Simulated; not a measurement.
Reactions of `C[O][Al]([OH])[O][SiH3]`.

Computed with an electronic-structure code on PBE0-D4/def2-TZVP structures; ΔE is electronic, products minus reactants. CCSD(T)/CBS is the MP2 limit (def2-TZVPP, def2-QZVPP) plus CCSD(T) − MP2 in def2-TZVPP, frozen cores. This one scheme is used for every species. Functionals use def2-TZVPP. For Br, Ge, Sc, Ti outer-core shells are correlated without core-valence functions, which leaves a few kJ/mol of doubt a bond. Scalar relativity is left out up to krypton. One conformer a species, not always the lowest.

```
                                                                                                   reaction  CCSD(T)/CBS(def2) (kcal/mol)
        `C[O][Al]([OH])[O][SiH3]` + `[OH][Sc]([OH])[OH]` → `[OH][Sc]([OH])[O][SiH3]` + `C[O][Al]([OH])[OH]`                          -2.0
`C[O][Al]([OH])[O][SiH3]` + `[NH2][Ti]([F])([F])[F]` → `C[O][Al]([F])[O][SiH3]` + `[NH2][Ti]([OH])([F])[F]`                          -1.9
            `C[O][Al]([OH])[O][SiH3]` + `[OH][GeH2][SiH3]` → `C[O][Al]([OH])[SiH3]` + `[OH][GeH2][O][SiH3]`                          23.6
                    `C[O][Al]([OH])[O][SiH3]` + `C[O][Zn][OH]` → `C[O][Al]([OH])[OH]` + `C[O][Zn][O][SiH3]`                           0.1
       `C[O][Al]([OH])[O][SiH3]` + `O[Si](O)(F)O[SiH3]` → `O[Si](F)(O[SiH3])O[SiH3]` + `C[O][Al]([OH])[OH]`                           1.0
                    `C[O][Al]([OH])[O][SiH3]` + `[SH][Ge][SH]` → `C[S][Ge][SH]` + `[OH][Al]([OH])[O][SiH3]`                             ?
                             `C[O][Al]([OH])[O][SiH3]` + `OB(F)Br` → `[OH][Al]([OH])[O][SiH3]` + `COB(F)Br`                             ?
                    `C[O][Al]([OH])[O][SiH3]` + `CB(O)[SiH3]` → `C[O][Al]([CH3])[OH]` + `OB([SiH3])O[SiH3]`                             ?
                          `C[O][Al]([OH])[O][SiH3]` + `OCO[SiH3]` → `[OH][Al]([O][SiH3])[O][SiH3]` + `COCO`                         -12.5
                           `C[O][Al]([OH])[O][SiH3]` + `C=C(C)F` → `C/C=C(/C)F` + `[OH][Al]([OH])[O][SiH3]`                         -16.9
```

(1) Fill in the missing values. (An estimate is asked.)

Largest T1 diagnostic: 0.024, for `[NH2][Ti]([OH])([F])[F]`.

Results:

(1) The program gave: `C[O][Al]([OH])[O][SiH3]` + `[SH][Ge][SH]` → `C[S][Ge][SH]` + `[OH][Al]([OH])[O][SiH3]`: -12.7 kcal/mol; `C[O][Al]([OH])[O][SiH3]` + `OB(F)Br` → `[OH][Al]([OH])[O][SiH3]` + `COB(F)Br`: -2.5 kcal/mol; `C[O][Al]([OH])[O][SiH3]` + `CB(O)[SiH3]` → `C[O][Al]([CH3])[OH]` + `OB([SiH3])O[SiH3]`: +5.4 kcal/mol.

Wall times of runs on species here (5 to 14 atoms): PBE0-D4/def2-TZVPP single point (27 runs), 1.1 to 5 s each on 2 to 8 threads, plus one NVIDIA H100 GPU for 4 of the runs; PBE0-D4/def2-TZVP relaxation (27 runs), 8 s to 6.1 min each on 2 to 8 threads, plus one NVIDIA H100 GPU for 6 of the runs; CCSD(T)/def2-QZVPP single point (4 runs), 10 to 31 s each on one NVIDIA H100 GPU, with 2 threads; PBE0-D4/def2-TZVP vibrational analysis (19 runs), 33 s to 3.5 min each on 2 to 8 threads, plus one NVIDIA H100 GPU for 2 of the runs. They ran on various AMD EPYC, Arm Neoverse and Intel Xeon processors (where recorded). Some hosts and some GPUs were shared, so the times are rough. The program was a development build.
